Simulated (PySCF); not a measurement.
Field gradients from PBE0/pcSseg-1 densities (PySCF, non-relativistic) at GFN2-xTB geometries, isolated species, one conformer each; χzz is the principal value of largest magnitude, with Q(14N) = 0.02044 b. GFN2-xTB bond lengths can be off by several hundredths of an ångström, more for odd bonds, and the gradients follow them. With a basis this small, the couplings can be 20 % off.

(1) Rank these 14N sites by the size of the quadrupole coupling, smallest first.
A. The nitrogen bonded to C of `N#C[C-](F)C1CC1`
B. N8 (C=N nitrogen) in `[CH:1]#[C:2][SiH2:3][N:4]([CH2:5][CH3:6])[SiH2:7][N:8]=[CH2:9]`
C. N5 (silicon-bound nitrogen) in `[CH2:1]=[CH:2][Si@@H:3]([OH:4])[N:5]([CH3:6])[CH2:7]/[CH:8]=[N:9]/[CH3:10]`
D. N4 (nitrogen bridging silicon atoms) in `[CH:1]#[C:2][CH2:3][N:4]([SiH2:5][CH3:6])[SiH2:7][N:8]=[CH2:9]`
E. N4 (nitrogen bridging silicon atoms) in `[N:1]#[C:2][SiH2:3][N:4]([SiH3:5])[SiH:6]([NH2:7])[NH2:8]`

Answers

(1) E (2.867 MHz), D (4.297 MHz), A (4.623 MHz), B (4.994 MHz), C (5.613 MHz).

All sites together:

```
nucleus                                                                                                       site  Vzz (au)     η  χzz (MHz)
    14N                        N8 (C=N nitrogen) in [CH:1]#[C:2][SiH2:3][N:4]([CH2:5][CH3:6])[SiH2:7][N:8]=[CH2:9]    -1.040  0.80     -4.994
    14N          N4 (nitrogen bridging silicon atoms) in [N:1]#[C:2][SiH2:3][N:4]([SiH3:5])[SiH:6]([NH2:7])[NH2:8]    -0.597  0.19     -2.867
    14N     N4 (nitrogen bridging silicon atoms) in [CH:1]#[C:2][CH2:3][N:4]([SiH2:5][CH3:6])[SiH2:7][N:8]=[CH2:9]    -0.895  0.64     -4.297
    14N                                                                the nitrogen bonded to C of N#C[C-](F)C1CC1     0.963  0.37      4.623
    14N  N5 (silicon-bound nitrogen) in [CH2:1]=[CH:2][Si@@H:3]([OH:4])[N:5]([CH3:6])[CH2:7]/[CH:8]=[N:9]/[CH3:10]    -1.169  0.42     -5.613
```

Time and hardware: 5 timed runs behind this (PBE0/pcSseg-1 NMR shielding; inputs of 12 to 24 atoms) took 12 s to 2.1 min of wall time each (median 92 s), on one thread of various Arm Neoverse processors. The hosts were shared with other jobs, which can slow a run.
